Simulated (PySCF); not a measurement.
**A survey of ³¹P NMR shifts**

- GFN2-xTB structure
- GIAO PBE0/pcSseg-1 shieldings
- program: PySCF 2.14
- gas phase, single conformer, fast rotation and ring inversion assumed for equivalent nuclei, non-relativistic Hamiltonian

Shieldings were converted by a linear fit to measured shifts: ³¹P (scatter 18.1 ppm rms vs H3PO4, solution or neat liquid). Occasional misses reach two or three times the rms, and more in compound classes unlike the fitted ones.

Problem. Give the ³¹P shifts of `CC/C(C)=P\P(C)C`, `F[Si@@H]([SiH2]P)C1CC1`.

Solution. 
| compound | environment | δ (ppm) |
| --- | --- | --- |
| [CH3:1][CH2:2]/[C:3]([CH3:4])=[P:5]\[P:6]([CH3:7])[CH3:8] | P5: phosphorus bonded to C, P | 236.6 |
| [CH3:1][CH2:2]/[C:3]([CH3:4])=[P:5]\[P:6]([CH3:7])[CH3:8] | P6: phosphorus bonded to 2 C, P | -70.0 |
| F[Si@@H]([SiH2]P)C1CC1 | phosphorus bonded to Si, 2 H | -256.7 |

Problem. Order these by ³¹P shift, lowest first.
A. CP1CCP(C)CC1
B. C=CC[Si@@H](F)[SiH2]P
C. C=C(C[SiH2][SiH2]P)C(C)=O
D. Cc1ncc(F)c(C#N)p1

Solution. B (-256.4 ppm, phosphorus bonded to Si, 2 H), C (-237.6 ppm, phosphorus bonded to Si, 2 H), A (-47.4 ppm, phosphorus bonded to 3 C, in a 6-membered ring), D (215.6 ppm, phosphorus bonded to 2 C, in a 6-membered ring).

Time and hardware: 6 timed runs behind this (PBE0/pcSseg-1 NMR shielding; inputs of 14 to 22 atoms) took 25 s to 2.1 min of wall time each (median 48 s), on one thread of various Arm Neoverse and Intel Xeon processors (where recorded). Some hosts were shared, so the times are rough.
